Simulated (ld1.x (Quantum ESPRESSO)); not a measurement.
## What one change does to a pseudopotential (thorium (Th), TM)

```json
{
 "Element": "Th",
 "Generator": "ld1.x (Quantum ESPRESSO) 7.5",
 "Type": "norm-conserving Troullier–Martins (Kleinman–Bylander form)",
 "Functional": "revPBE",
 "Relativity": "scalar-relativistic",
 "Frozen core": "[Xe] 4f14 5d10 6s2",
 "Valence charge": "10",
 "Reference configuration": "5f0 6p6 6d3 7s1 7p0",
 "Partial waves": "6p (bound): rc 2.65 bohr; 6d (bound): rc 4.00 bohr; 5f (bound, empty): rc 1.55 bohr; 7s (bound): rc 2.75 bohr",
 "Local potential": "the s channel",
 "Core correction": "none"
}
```

Change: all radii scaled by about 1.28 (s 3.52, p 3.38, d 5.12, f 1.98 bohr).

Cutoffs: the cutoffs (Ry, on a coarse ladder) from which the occupation-weighted sum of valence levels, in a spherical-Bessel basis at the reference potential, stays within 10 and 1 mRy of its value at 400 Ry; they do not see the model core or the augmentation charge, which bear on the density cutoff. Errors are all-electron minus pseudo energies relative to the spin-unpolarised reference configuration.

Question: What does the change do?

Answer: The potential gets softer (18 Ry and 35 Ry → 10 Ry and 15 Ry); of the 7 tests that both files solve, the error grows in 5 and shrinks in 2 by more than 15 % and 0.3 meV (median size 17.6 → 16.3 meV); neither file shows a bound ghost. A larger radius leaves more room for a smooth pseudo-wave, so fewer plane waves are needed.

| quantity | base | changed |
| --- | --- | --- |
| cutoff, loose | 18 Ry | 10 Ry |
| cutoff, tight | 35 Ry | 15 Ry |
| loose cutoff by channel (10 mRy a level) | p 12 Ry, d 8 Ry, s 8 Ry | p 8 Ry, d 6 Ry, s 6 Ry |
| bound ghosts | none | none |
| error for 5f0 6p6 6d2 7s2 7p0, meV [ΔE -1.40 eV] | +9.8 | +1.5 |
| error for 5f0 6p6 6d2 7s1 7p0, meV [ΔE 5.42 eV] | +18 | +7.8 |
| error for 5f0 6p6 6d2 7s0 7p0, meV [ΔE 17.48 eV] | -5.9 | -16 |
| error for 5f0 6p6 6d3 7s0 7p0, meV [ΔE 6.29 eV] | -3.8 | -16 |
| error for 5f0 6p6 6d2 7s0 7p2, meV [ΔE 5.24 eV] | -503 | -708 |
| error for 5f0 6p6 6d2 7s0 7p1, meV [ΔE 9.41 eV] | -368 | -515 |
| error for 5f1 6p6 6d2 7s0 7p0, meV [ΔE 6.43 eV] | -97 | -244 |

Base: The cutoffs count occupied waves only; the empty 5f level needs 80 Ry at the loose tolerance. Changed file: The cutoffs count occupied waves only; the empty 5f level needs 70 Ry at the loose tolerance.

Run times: of two timed runs behind this, the shorter took 2.8 s of wall time and the longer 3.7 s, on one thread (processor not recorded).
